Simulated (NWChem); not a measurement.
CH$_{2}$ClNO$_{2}$Si; SMILES O1C=N[Si@]1(Cl)O

```xyz
8

O      1.8837     0.2932     0.0738
Si     0.2868    -0.0295    -0.0382
Cl    -0.6682     1.7668    -0.0545
N     -0.3056    -1.3091    -1.1163
C     -0.6772    -1.8556    -0.0126
O     -0.3694    -1.1333     1.1327
H      2.4899    -0.4589    -0.0079
H     -1.1973    -2.8027     0.1376
```
Atoms are numbered in this order, from 1.

All runs: NWChem. All runs use the structure optimised with B3LYP/6-31G* (spherical d). Level: PBE/def2-SVP with SMD (1 M gas to 1 M solution), gas-phase geometry. Reactions with the solvent are ignored.

| solvent | dielectric constant | solvation free energy (kcal/mol) | cavity-dispersion-structure term (kcal/mol) | dipole in solution (D) |
|---|---|---|---|---|
| water | 78.4 | -8.3 | 1.9 | 2.56 |
| benzene | 2.27 | -4.7 | -1.2 | 2.21 |
| toluene | 2.37 | -4.7 | -1.0 | 2.22 |
| cyclohexane | 2.02 | -3.8 | -0.6 | 2.18 |
